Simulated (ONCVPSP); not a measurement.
# PBE ONCV dataset for Sc (Z = 21), fully relativistic all-electron reference.

ONCVPSP 4.0.1 input, shortened (lines: element, Z, core and valence counts, functional; n l f; lmax; l rc ep ncon nbas qcut; lloc lpopt rc5 dvloc0; l nproj debl; icmod fcfact rcfact), PBE, fully relativistic:

```
  Sc 21.00    3    5        4      upf
    1    0    2.00
    2    0    2.00
    2    1    6.00
    3    0    2.00
    3    1    6.00
    3    2    1.00
    4    0    1.50
    4    1    0.50
    2
    0    1.55    0.00    4    8    8.20
    1    2.35    0.00    4    7    5.60
    2    2.45    0.00    5    9    5.60
    4    5    1.00    0.00
    0    2    2.40
    1    2    0.70
    2    1    2.60
    3    2.00    1.10
```

Open shells are filled in proportion to 2j + 1.

All-electron outer shells of the reference configuration (PBE, scalar-relativistic, ld1.x):

```tsv
shell	level (eV)	outermost node (bohr)	outermost maximum (bohr)
2s	-474.98	0.10	0.28
2p	-388.91	–	0.23
3s	-55.70	0.42	0.92
3p	-34.28	0.39	0.97
4s	-4.54	1.33	3.10
3d	-3.81	–	1.10
4p	-1.76	1.49	3.98
```

**Question.** Estimate the cutoffs (Ha) at which the residual kinetic energy of the hardest occupied pseudo-wave falls to 1 and 0.1 mHa per electron.

**Answer.** 22 Ha and 30 Ha.

**Question.** Does the potential have ghost states?

**Answer.** No bound ghost flagged; GHOST(+) flagged for s at 278.4 eV.

**Question.** Tests: 3s2 3p6 3d1 4s2 4p0; 3s2 3p6 3d1 4s1 4p0; 3s2 3p6 3d1 4s0 4p0; 3s2 3p6 3d1 4s0 4p2. Which has the largest error in its energy relative to the reference configuration, and how large is it?

**Answer.** 3s2 3p6 3d1 4s0 4p0, with -7.0 meV (all-electron minus pseudo) on +18.29 eV.

Run time: the ONCVPSP run behind this took 9.4 s on one thread (processor not recorded).
